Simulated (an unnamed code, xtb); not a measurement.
One start relaxed at several levels (xtb for GFN2-xTB, else the unnamed code in def2-TZVP; the unnamed code runs restricted): C2H9NSi (intended: SMILES CN(C)[SiH3]), bond Si4-H11 stretched by 0.9 A.

```xyz
13

C     -1.2423     0.1523     0.7504
N     -0.3968    -0.4235    -0.3023
C      0.6362    -1.2804     0.2923
Si     0.3923     0.9085    -1.2329
H     -1.7504    -0.6585     1.3155
H     -0.6472     0.7675     1.4629
H     -2.0386     0.7835     0.2996
H      0.1616    -2.1169     0.8492
H      1.2630    -1.7347    -0.5057
H      1.2897    -0.7097     0.9905
H      1.7405     2.2125     0.2175
H      1.2312     0.3364    -2.2966
H     -0.6390     1.7629    -1.8405
```
Charge 0, spin multiplicity 1.

Bonds are judged by distance (1.2 times the sum of covalent radii, 1.32 for bridging hydrogen, 1.5 where pieces are held stiffly; atoms across a flat four-ring of two O, N, S or halogen bridges, and doubly bridged s-block atoms, are not joined).

```json
[
 {"level": "GFN2-xTB", "first stationary point": "minimum", "lowering from it (kcal/mol)": "0.0", "final structure": "same bonds", "point group": "Cs", "C–N bonds (Å)": "1.440", "N–Si bonds (Å)": "1.719", "C–H bonds (Å)": "1.087 to 1.098", "lowest mode (cm⁻¹)": "122", "rough cost (core-s, shared machine)": "-"},
 {"level": "PBE", "first stationary point": "minimum", "lowering from it (kcal/mol)": "0.0", "final structure": "same bonds", "point group": "Cs", "C–N bonds (Å)": "1.454", "N–Si bonds (Å)": "1.734", "C–H bonds (Å)": "1.100 to 1.109", "lowest mode (cm⁻¹)": "127", "rough cost (core-s, shared machine)": "100"},
 {"level": "PBE0", "first stationary point": "minimum", "lowering from it (kcal/mol)": "0.0", "final structure": "same bonds", "point group": "Cs", "C–N bonds (Å)": "…", "N–Si bonds (Å)": "…", "C–H bonds (Å)": "…", "lowest mode (cm⁻¹)": "…", "rough cost (core-s, shared machine)": "100"}
]
```

### Question
Estimate the withheld PBE0 entries.

### Answer

- PBE0, C–N bonds (Å): 1.442
- PBE0, N–Si bonds (Å): 1.718
- PBE0, C–H bonds (Å): 1.092 to 1.101
- PBE0, lowest mode (cm⁻¹): 123
